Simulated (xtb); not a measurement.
CdI$_{2}$, singlet, from a rough starting geometry (GFN-xTB shapes and energies of metal compounds can be far from the true ones).

Here is a job for xtb.
```
$ xtb mol.xyz --gfn 2 --opt vtight --json

# file mol.xyz
3

Cd    -0.04710039    -0.02382942     0.04699131
I     -0.26259128     2.05705076    -1.69245716
I      0.23554129    -2.05610557     1.66231696
```

What does this run give for the total energy at the end of the optimisation, dipole moment, HOMO-LUMO gap?


| Quantity | Value |
|---|---|
| total energy at the end of the optimisation | -8.3180 Eh |
| dipole moment | 4.11 D |
| HOMO-LUMO gap | 4.02 eV |

The dipole moment comes from a fault of GFN2-xTB here: the optimisation ends at a bent molecule, while the real CdI$_{2}$ molecule is linear and has no dipole moment.
